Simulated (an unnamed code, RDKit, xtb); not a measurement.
Molecule: C5H10O, net charge 0, singlet state. SMILES: CCC(=O)CC

Atoms: C1, C2, C3, O4, C5, C6, H7, H8, H9, H10, H11, H12, H13, H14, H15, H16. Bonds: C1-C2, C1-H7, C1-H8, C1-H9, C2-C3, C2-H10, C2-H11, C3-O4, C3-C5, C5-C6, C5-H12, C5-H13, C6-H14, C6-H15, C6-H16.

Optimised bond lengths (Å) and angles (degrees) at several levels: GFN-FF with xtb; UFF with RDKit; GFN2-xTB with xtb; PBE/def2-TZVP with the unnamed code; r2SCAN/def2-TZVP with the unnamed code; B3LYP-D3(BJ)/def2-TZVP with the unnamed code; wB97X-V/def2-TZVP with the unnamed code. The GFN2-xTB structure has one small imaginary frequency (43i cm⁻¹), so at that level it is a shallow saddle point rather than a minimum.

| coordinate | GFN-FF | UFF | GFN2-xTB | PBE/def2-TZVP | r2SCAN/def2-TZVP | B3LYP-D3(BJ)/def2-TZVP | wB97X-V/def2-TZVP |
|---|---|---|---|---|---|---|---|
| C1-C2 | 1.516 | 1.529 | 1.523 | 1.523 | ? | 1.521 | 1.521 |
| C1-H7 | 1.091 | 1.111 | 1.087 | 1.098 | ? | 1.090 | 1.092 |
| C1-H9 | 1.092 | 1.110 | 1.087 | 1.099 | ? | 1.091 | 1.093 |
| C2-C3 | 1.502 | 1.510 | 1.518 | 1.524 | ? | 1.519 | 1.519 |
| C2-H10 | 1.096 | 1.111 | 1.093 | 1.105 | ? | 1.096 | 1.098 |
| C3-O4 | 1.202 | 1.224 | 1.203 | 1.220 | ? | 1.209 | 1.209 |
| C2-C1-H7 | 110.7 | 110.3 | 110.2 | 111.0 | ? | 110.9 | 110.8 |
| C2-C1-H9 | 112.5 | 109.5 | 110.6 | 110.8 | ? | 110.6 | 110.7 |

Task: Fill in the missing entries.

Result: 
- C1-C2, r2SCAN/def2-TZVP: 1.518
- C1-H7, r2SCAN/def2-TZVP: 1.091
- C1-H9, r2SCAN/def2-TZVP: 1.092
- C2-C3, r2SCAN/def2-TZVP: 1.517
- C2-H10, r2SCAN/def2-TZVP: 1.098
- C3-O4, r2SCAN/def2-TZVP: 1.211
- C2-C1-H7, r2SCAN/def2-TZVP: 110.8
- C2-C1-H9, r2SCAN/def2-TZVP: 110.8
